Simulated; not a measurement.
The input:
Input:
```yaml
crystal:
  periodic: [false, false, false]
  atoms:
    - {symbol: C, position_ang: [0.00106484, 0.16389984, 0.01623868]}
    - {symbol: H, position_ang: [-0.88481843, -0.48695954, -0.03874538]}
    - {symbol: H, position_ang: [0.87842936, -0.49643949, -0.05868670]}
basis:
  gaussian:
    orbitals: def2-SV_P_.json
magnetization: {spin_polarized: false}
correlation: {method: ccsd}
```
The basis file holds def2-SV(P) in the JSON format of the Basis Set Exchange. The run without spin polarization treats methylene as a closed-shell singlet, which is an excited state: the ground state is a triplet.

### Question
What does this run give for the total energy, T1 diagnostic, coupled-cluster correlation energy (without the perturbative part), MP2 correlation energy?

### Answer

The total energy comes out as -38.9578 Eh and the T1 diagnostic is 0.009. The coupled-cluster correlation energy (without the perturbative part) is -0.1196 Eh and the MP2 correlation energy comes out as -0.0940 Eh.
